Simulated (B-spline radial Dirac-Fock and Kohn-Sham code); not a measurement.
# Characteristic X-ray lines: Bk⁵⁶⁺

System: Bk⁵⁶⁺, configuration 1s2 2s2 2p6 3s2 3p6 3d10 4s2 4p6 4d5.

Calculated with a B-spline atomic structure program, using Dirac-Fock energy differences between relaxed states, corrected for Breit and QED terms. A line energy is the difference of two single-hole energies; the list is a selection of electric-dipole transitions between resolved j subshells. No correlation.

```csv
line,energy (keV),wavelength (Å)
Kβ2',130.840,0.094760
Kβ2'',130.449,0.095044
Kβ1,126.698,0.097858
Kβ3,125.501,0.098791
Kα1,112.126,0.11058
Kα2,107.185,0.11567
Lγ3,24.547,0.50509
Lγ2,24.156,0.51326
Lγ5,23.078,0.53724
Lβ3,20.405,0.60762
Lβ1,20.113,0.61642
Lβ4,19.209,0.64546
```
